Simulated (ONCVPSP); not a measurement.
**californium (Cf): one change to an ONCV potential, before and after**

californium, optimised norm-conserving Vanderbilt (ONCV), made with ONCVPSP 4.0.1 (PBE, scalar-relativistic). Core [Xe] 4f14 5d10, reference 5f10 6s2 6p6 7s2. Waves: 6s+7s: rc 2.35 bohr, ncon 4, nbas 7, qcut 5.2 1/bohr, 2 projectors; 6p: rc 2.30 bohr, ncon 3, nbas 8, qcut 6.8 1/bohr, 1 projector; d scattering state at 0.05 Ha: rc 1.90 bohr, ncon 4, nbas 8, qcut 4.6 1/bohr, 1 projector; 5f: rc 1.05 bohr, ncon 4, nbas 9, qcut 12 1/bohr, 2 projectors, debl 1.5 Ha. Local part: polynomial inside 0.75 bohr (lpopt 5, dvloc0 0 Ha). Core correction: Teter function, fcfact 5.5, rcfact 1.45.

Change: d: nproj 3.

Cutoffs: the cutoffs (Ha) at which the residual kinetic energy of the hardest occupied pseudo-wave falls to 1 and 0.1 mHa per electron; they do not see the model core or the augmentation charge, which bear on the density cutoff. Errors are all-electron minus pseudo energies relative to the spin-unpolarised reference configuration.

Q: Predict the effect on cutoff, ghosts and configuration errors.

A: The potential gets neither clearly harder nor softer (70 Ha and 227 Ha → 70 Ha and 227 Ha); the bound ghosts move from d, p, s to p, s; the number of tests with a reliable result goes from 4 to 3; the errors of the 3 common tests hardly move; the range in which the d phases agree widens (upper end 2.4 → at the end of the scan).

```csv
quantity,base,changed
"cutoff, loose",70 Ha,70 Ha
"cutoff, tight",227 Ha,227 Ha
bound ghosts,"s, p, d","s, p"
GHOST(+) flags under 300 eV,s at 5.1 eV,"d at 4.6 eV, s at 5.1 eV"
tests with a reliable result,4 of 4,3 of 4
"error for 5f10 6s2 6p6 7s1, meV [ΔE 6.59 eV]",-4.9,-4.9
"error for 5f10 6s2 6p6 7s0, meV [ΔE 18.92 eV]",-14,-14
"error for 5f9 6s2 6p6 7s0, meV [ΔE 44.42 eV]",+65,+65
s: phases at 2.38 bohr within 0.05 rad from the reference energy up to (Ha; the scan ends near 5),0.1,0.1
p: phases at 2.34 bohr within 0.05 rad from the reference energy up to (Ha; the scan ends near 5),0.3,0.3
d: phases at 1.93 bohr within 0.05 rad from the reference energy up to (Ha; the scan ends near 5),2.4,to the end of the scan
f: phases at 1.07 bohr within 0.05 rad from the reference energy up to (Ha; the scan ends near 5),to the end of the scan,to the end of the scan
"rms error of d²Exc/dni dnj with the model core, mHa",2.08,2.08
```

 A true bound ghost makes a file unfit for plane-wave use even where its test errors are small: the radial tests pick states by their node count and pass the ghost by.

Of two timed runs behind this, the shorter took 6.1 s of wall time and the longer 6.5 s, on one thread (processor not recorded).
